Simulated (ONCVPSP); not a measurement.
## Scattering properties, ONCV potential for niobium (Nb)

niobium, optimised norm-conserving Vanderbilt (ONCV), made with ONCVPSP 4.0.1 (PBEsol, scalar-relativistic). Core [Ar] 3d10, reference 4s2 4p6 4d4 5s0.75 5p0.25. Waves: 4s+5s: rc 1.50 bohr, ncon 5, nbas 9, qcut 7.1 1/bohr, 2 projectors; 4p+5p: rc 2.00 bohr, ncon 3, nbas 6, qcut 6.7 1/bohr, 2 projectors; 4d: rc 1.85 bohr, ncon 4, nbas 7, qcut 6.2 1/bohr, 3 projectors, debl 3.4 Ha; f scattering state at 0.2 Ha: rc 1.65 bohr, ncon 4, nbas 7, qcut 6.7 1/bohr, 1 projector. Local part: polynomial inside 1.10 bohr (lpopt 5, dvloc0 3 Ha). Core correction: none.

The phase is arctan(r·R′/R) of the radial function R(r), unwrapped; energies in Ha, scanned from -4 to 5 Ha. A pole is an energy at which the radial function vanishes at the test radius. The pseudo phase is shifted by a multiple of π to meet the all-electron one at the reference energy, and phase errors are pseudo minus all-electron; the curves can meet again beyond the range given. Levels narrower than the energy grid can be missing from the lists of poles.

```csv
channel,radius (bohr),reference energy (Ha),"poles, all-electron","poles, pseudo",unbroken range about the reference energy with phases within 0.05 rad,phase error 1 Ha above the reference energy (rad)
s,1.53,-0.16,-0.87,-0.87,the whole range,-0.000
p,2.03,-0.05,"-0.92, 4.83","-0.92, 4.64",the whole range,-0.001
d,1.88,-0.12,1.05,1.05,the whole range,-0.000
f,1.68,0.20,3.44,3.68,below 4.0,+0.009
```

Phases in the s channel:

| E (Ha) | all-electron | pseudo |
| --- | --- | --- |
| -3.98 | 0.851 | 0.851 |
| -3.74 | 0.699 | 0.699 |
| -3.50 | 0.467 | 0.467 |
| -3.26 | 0.119 | 0.119 |
| -3.02 | -0.317 | -0.317 |
| -2.78 | -0.712 | -0.712 |
| -2.54 | -0.989 | -0.989 |
| -2.30 | -1.170 | -1.170 |
| -2.06 | -1.292 | -1.292 |
| -1.82 | -1.379 | -1.379 |
| -1.58 | -1.444 | -1.444 |
| -1.34 | -1.495 | -1.495 |
| -1.10 | -1.537 | -1.537 |
| -0.86 | -1.573 | -1.573 |
| -0.62 | -1.604 | -1.604 |
| -0.38 | -1.633 | -1.633 |
| -0.14 | -1.660 | -1.660 |
| 0.10 | -1.686 | -1.686 |
| 0.34 | -1.712 | -1.712 |
| 0.58 | -1.738 | -1.738 |
| 0.82 | -1.766 | -1.766 |
| 1.06 | -1.796 | -1.796 |
| 1.30 | -1.829 | -1.829 |
| 1.54 | -1.867 | -1.867 |
| 1.78 | -1.911 | -1.911 |
| 2.02 | -1.964 | -1.964 |
| 2.26 | -2.029 | -2.031 |
| 2.50 | -2.113 | -2.115 |
| 2.74 | -2.223 | -2.228 |
| 2.98 | -2.374 | -2.384 |
| 3.22 | -2.583 | -2.599 |
| 3.46 | -2.861 | -2.888 |
| 3.70 | -3.192 | -3.229 |
| 3.94 | -3.517 | -3.556 |
| 4.18 | -3.780 | -3.817 |
| 4.42 | -3.975 | -4.008 |
| 4.66 | -4.115 | -4.144 |
| 4.90 | -4.218 | -4.244 |

Cost: the ONCVPSP run behind this needed 5.3 s of wall time on one thread (processor not recorded).
